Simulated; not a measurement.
`FBBr` + `C[N](C)[GaH2]` → `C[N](C)[GaH][BH]Br` + H–F  (formal exchange of groups at a B–F bond)

Gas-phase electronic energies from the program, PBE0-D4/def2-TZVP geometries. CCSD(T)/CBS is the MP2 limit (def2-TZVPP, def2-QZVPP) plus CCSD(T) − MP2 in def2-TZVPP, frozen cores. This one scheme is used for every species. DFT in def2-TZVPP. For Br, Ga outer-core shells are correlated without core-valence functions, which leaves a few kJ/mol of doubt a bond. Scalar relativity is left out up to krypton. One conformer a species, not always the lowest.

```
             level  ΔE (eV)
          BHLYP-D4     1.73
CCSD(T)/def2-TZVPP     1.58
```

What does CCSD(T)/CBS give? (Estimate.)

The calculation gave: +1.52 eV. The listed levels differ from it by 0.21, 0.06 eV.

Largest T1 diagnostic among the species: 0.015.

Leaving LDA and LC-ωPBE aside and taking each functional with its dispersion term where it has one, the values, not all of them listed here, spread over 0.28 eV, from revPBE-D4 to B97M-V. LDA lies +0.05 eV from PBE without D4. The D4 term adds −0.08 eV with B3LYP and −0.05 eV with PBE0; it sums over pairs of atoms, weighted by their polarisabilities, and B3LYP, whose exchange is more repulsive, gets the larger term. From PBE to PBE0 (25 % exact exchange), in def2-TZVPP and without D4, ΔE moves by +0.04 eV.

B3LYP here is the variant with VWN-RPA as its local correlation; programs differ in this.

CCSD(T)/CBS has its own doubt, a few kJ/mol and more with outer-core shells, so smaller differences from it don't rank the levels.

Wall-clock times of runs on species here (2 to 14 atoms): revPBE-D4/def2-TZVPP single point (4 runs), 0.15 to 3.3 s each on 2 to 4 threads, plus one NVIDIA H100 GPU for one of the runs; PBE0-D4/def2-TZVP vibrational analysis (4 runs), 1.2 s to 3.4 min each on 2 to 4 threads, plus one NVIDIA H100 GPU for one of the runs. They ran on AMD EPYC 7R13 or Arm Neoverse V1 (where recorded). Some hosts and some GPUs were shared, so the times are rough. The program was a development build.
